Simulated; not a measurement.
# Abstraction of H: C2H2F2Si + SnH2Br → C2HF2Si + SnH3Br

Species: C2H2F2Si `C#C[SiH](F)F`, singlet; SnH2Br `[Br][SnH2]`, doublet; C2HF2Si `C#C[Si](F)F`, doublet; SnH3Br `[Br][SnH3]`, singlet. A radical takes H: the energy is the difference in strength between the Si–H bond broken and the Sn–H bond made.

Shapes, held fixed at every level: PBE0-D4/def2-TZVP. Programs: an electronic-structure code. The zero-point and thermal change to 298 K, harmonic and unscaled (PBE0-D4/def2-TZVP), is -2.8 kJ/mol.

```csv
level,kind,ΔH(298 K) (kJ/mol),less CCSD(T)/def2-TZVPP,core time (sum over the molecules)
SPW92/def2-TZVPP,LDA,+91.8,-6.7,10 s
r2SCAN-D4/def2-TZVPP,meta-GGA,+93.6,-4.9,48 s
B3LYP-D4/def2-TZVPP,global hybrid,+102.1,+3.6,33 s
wB97X-V/def2-TZVPP,range-separated hybrid,+96.5,-2.0,73 s
B2PLYP/def2-TZVPP,double hybrid,+101.2,+2.7,43 s
MP2/def2-SVP,perturbation theory,+105.4,+6.9,–
CCSD/def2-SVP,coupled cluster or CI,+103.4,+4.9,–
CCSD(T)/def2-TZVPP,coupled cluster or CI,+98.5,0.0,10 min
```

The highest level, CCSD(T)/def2-TZVPP, gives ΔH(298 K) = +98.5 kJ/mol; the levels span +91.8 to +105.4. The column of differences is taken from that level and isn't an error. No measured value is set beside it here. Open shells run unrestricted unless RO is named. For atoms past krypton def2 sets carry core potentials with scalar relativity. Relativity is left out for Br unless named. Correlated rows may include outer-core shells of Br, Sn, which these sets cover unevenly. Core time is wall time times threads, on shared x86 and Arm servers, and rough.

Run times: 32 timed runs behind this (inputs of 4 to 7 atoms) took 0.9 s to 2.4 min of wall time each (median 4.8 s), on 2 to 4 threads of Arm Neoverse V1 (where recorded), plus one NVIDIA H100 GPU for one of the runs. Some hosts and some GPUs were shared, and the program was a development build.
